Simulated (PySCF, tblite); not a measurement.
## A complex of carbon disulfide and K+

A gas-phase complex of carbon disulfide and K+; charge +1, singlet. The structure comes from a short search (6 tight-binding starts) and was relaxed by PBE0-D3(BJ)/def2-SVPD; another way of binding may lie lower. Frequencies by PBE0-D3(BJ)/def2-SVPD show no clear imaginary mode.

Parts: 1 = carbon disulfide (S=C=S), atoms 1–3; 2 = K+ ([K+]), atoms 4, charge +1.

```csv
atom,part,x (Å),y (Å),z (Å)
S1,1,-1.629,0.425,-0.775
C2,1,-0.344,-0.014,0.000
S3,1,0.918,-0.462,0.793
K4,2,-2.419,-1.235,2.098
```

Contacts between parts, classed by geometry: S1···K4 3.410 Å (ion contact); K4···S3 3.665 Å (ion contact).

Interaction energies are complex less parts, with the parts frozen as they stand in it; counterpoise-corrected, in kcal/mol (PySCF).

(1) Give the interaction energy at each level run.

(2) What holds them together? Decompose the wB97M-D3(BJ)/def2-TZVPD energy: frozen parts, their antisymmetrised product, then relaxation.

The parts were also relaxed and run alone, at the levels used for the complex: shieldings by PBE0/pcSseg-2.

Values alone: shielding of S1 (ppm): 501.7; shielding of K4 (ppm): 1325.5; shielding of S3 (ppm): 501.7.

(3) What does binding change?

(4) What are the binding energy from relaxed parts (wB97M-D3(BJ)/def2-TZVPD), and ΔH and ΔG of association at 298.15 K and 1 atm?

Results:

(1) 
```
                  level  interaction  superposition error removed
wB97M-D3(BJ)/def2-TZVPD        -7.14                        -0.10
 PBE0-D3(BJ)/def2-TZVPD        -7.85                        -0.10
```

(2) electrostatic -2.1, Pauli repulsion +3.1, orbital relaxation -7.4, dispersion correction -0.9 kcal/mol, which sum to the value before the counterpoise correction; the Pauli term holds the exchange-correlation of the frozen density too. Of the attraction, 71 % is orbital relaxation, 20 % is electrostatic, 8 % is dispersion correction.

(3) 
| property | alone | in the complex | change |
| --- | --- | --- | --- |
| shielding of S1 (ppm) | 501.7 | 493.1 | -8.6 |
| shielding of K4 (ppm) | 1325.5 | 1310.1 | -15.4 |
| shielding of S3 (ppm) | 501.7 | 478.9 | -22.9 |

(4) -7.04 kcal/mol, -6.87 with zero-point energy; ΔH -7.0 and ΔG -2.4 kcal/mol, from harmonic vibrations by PBE0-D3(BJ)/def2-SVPD with low modes damped.

Run times, on one thread of Arm Neoverse N1: PBE0/pcSseg-2 NMR shielding in PySCF, 24 s. The hosts were shared with other jobs.
